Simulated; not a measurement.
Born–Oppenheimer molecular dynamics of AlH5O2S (9 atoms, charge 0, multiplicity 1). It starts from a rough guess of a transition structure, not a stationary point.

Computed with UKS revPBE-D4/STO-3G.

| Property | Result |
| --- | --- |
| ensemble | NVE (velocity Verlet) |
| time step | 0.5 fs |
| steps asked | 150 |
| starting velocities drawn for | 1000 K |
| seed | 741459 |

First frame:

```xyz
9
Properties=species:S:1:pos:R:3
Al -0.386 -0.095 0.417
H -0.336 1.453 -0.853
O -1.123 -1.293 -0.416
O -0.471 0.518 1.925
H 0.584 1.112 -0.891
S 2.044 0.109 -0.585
H -1.589 -2.030 -0.778
H -0.438 0.918 2.779
H 1.714 -0.692 -1.598
```

**Question.** What does the run give?

**Answer.** All steps were run.

- steps done: 150
- time covered: 75 fs
- mean temperature over the second half: 2477 K
- spread of the potential energy over the second half: 58.7 meV per atom
- mean potential energy of the second half above the start: -148.7 meV per atom

The conserved energy stayed within 1.6 meV per atom of its start (net change -0.77 meV per atom), so the integration is sound. The system heated up, since it started high on the potential surface and ran downhill. A run of 0.075 ps of so small a system gives no equilibrium averages. The orbitals stay closed-shell, which can raise the energy where a bond breaks towards radicals; this wasn't checked here. Limits of this set-up: minimal basis.

**Question.** What happens to the structure?

**Answer.** The step under study would form Al1–S6, H2–H5 and break Al1–H2, H5–S6. These pairs go: Al1–S6 2.64 → 2.86 Å, H2–H5 0.98 → 5.21 Å, Al1–H2 2.00 → 1.54 Å, H5–S6 1.80 → 1.43 Å. In the last frame they stand as before the step (other bonds may differ from the relaxed reactants and products). It ends as AlH3O2 + H2S. Pairs count as bonded within 1.25 times the sum of covalent radii (0.12 Å more for H–H). This is one draw of velocities; another would differ in detail.

**Question.** How do temperature and energy run in time?

**Answer.** 
```json
{"time (fs)": "0.0", "T (K)": "1000", "potential energy less start (eV)": "0.000", "conserved less start (meV/atom)": "0.00"}
{"time (fs)": "2.5", "T (K)": "851", "potential energy less start (eV)": "0.134", "conserved less start (meV/atom)": "-0.04"}
{"time (fs)": "5.0", "T (K)": "780", "potential energy less start (eV)": "0.200", "conserved less start (meV/atom)": "0.16"}
{"time (fs)": "7.5", "T (K)": "1398", "potential energy less start (eV)": "-0.361", "conserved less start (meV/atom)": "-0.09"}
{"time (fs)": "10.0", "T (K)": "1971", "potential energy less start (eV)": "-0.884", "conserved less start (meV/atom)": "-0.64"}
{"time (fs)": "12.5", "T (K)": "2204", "potential energy less start (eV)": "-1.088", "conserved less start (meV/atom)": "0.20"}
{"time (fs)": "15.0", "T (K)": "3389", "potential energy less start (eV)": "-2.168", "conserved less start (meV/atom)": "-0.66"}
{"time (fs)": "17.5", "T (K)": "3521", "potential energy less start (eV)": "-2.283", "conserved less start (meV/atom)": "-0.19"}
{"time (fs)": "20.0", "T (K)": "2900", "potential energy less start (eV)": "-1.722", "conserved less start (meV/atom)": "-0.25"}
{"time (fs)": "22.5", "T (K)": "2468", "potential energy less start (eV)": "-1.328", "conserved less start (meV/atom)": "0.05"}
{"time (fs)": "25.0", "T (K)": "2707", "potential energy less start (eV)": "-1.552", "conserved less start (meV/atom)": "-0.84"}
{"time (fs)": "27.5", "T (K)": "2175", "potential energy less start (eV)": "-1.056", "conserved less start (meV/atom)": "0.87"}
{"time (fs)": "30.0", "T (K)": "3812", "potential energy less start (eV)": "-2.558", "conserved less start (meV/atom)": "-1.50"}
{"time (fs)": "32.5", "T (K)": "2799", "potential energy less start (eV)": "-1.626", "conserved less start (meV/atom)": "0.15"}
{"time (fs)": "35.0", "T (K)": "2547", "potential energy less start (eV)": "-1.403", "conserved less start (meV/atom)": "-0.36"}
{"time (fs)": "37.5", "T (K)": "2416", "potential energy less start (eV)": "-1.280", "conserved less start (meV/atom)": "0.10"}
{"time (fs)": "40.0", "T (K)": "2623", "potential energy less start (eV)": "-1.476", "conserved less start (meV/atom)": "-0.81"}
{"time (fs)": "42.5", "T (K)": "2388", "potential energy less start (eV)": "-1.253", "conserved less start (meV/atom)": "0.39"}
{"time (fs)": "45.0", "T (K)": "3534", "potential energy less start (eV)": "-2.299", "conserved less start (meV/atom)": "-0.66"}
{"time (fs)": "47.5", "T (K)": "3546", "potential energy less start (eV)": "-2.307", "conserved less start (meV/atom)": "-0.37"}
{"time (fs)": "50.0", "T (K)": "2514", "potential energy less start (eV)": "-1.371", "conserved less start (meV/atom)": "-0.10"}
{"time (fs)": "52.5", "T (K)": "2028", "potential energy less start (eV)": "-0.930", "conserved less start (meV/atom)": "0.06"}
{"time (fs)": "55.0", "T (K)": "2000", "potential energy less start (eV)": "-0.914", "conserved less start (meV/atom)": "-1.04"}
{"time (fs)": "57.5", "T (K)": "1487", "potential energy less start (eV)": "-0.434", "conserved less start (meV/atom)": "0.74"}
{"time (fs)": "60.0", "T (K)": "3240", "potential energy less start (eV)": "-2.040", "conserved less start (meV/atom)": "-1.49"}
{"time (fs)": "62.5", "T (K)": "2316", "potential energy less start (eV)": "-1.188", "conserved less start (meV/atom)": "0.26"}
{"time (fs)": "65.0", "T (K)": "2533", "potential energy less start (eV)": "-1.391", "conserved less start (meV/atom)": "-0.44"}
{"time (fs)": "67.5", "T (K)": "2563", "potential energy less start (eV)": "-1.413", "conserved less start (meV/atom)": "0.18"}
{"time (fs)": "70.0", "T (K)": "2538", "potential energy less start (eV)": "-1.403", "conserved less start (meV/atom)": "-1.25"}
{"time (fs)": "72.5", "T (K)": "1431", "potential energy less start (eV)": "-0.385", "conserved less start (meV/atom)": "0.65"}
{"time (fs)": "75.0", "T (K)": "2538", "potential energy less start (eV)": "-1.398", "conserved less start (meV/atom)": "-0.77"}
```

Time of the run: 4.8 min on 1 thread of Arm Neoverse V2 (shared host), peak memory 0.11 GiB.
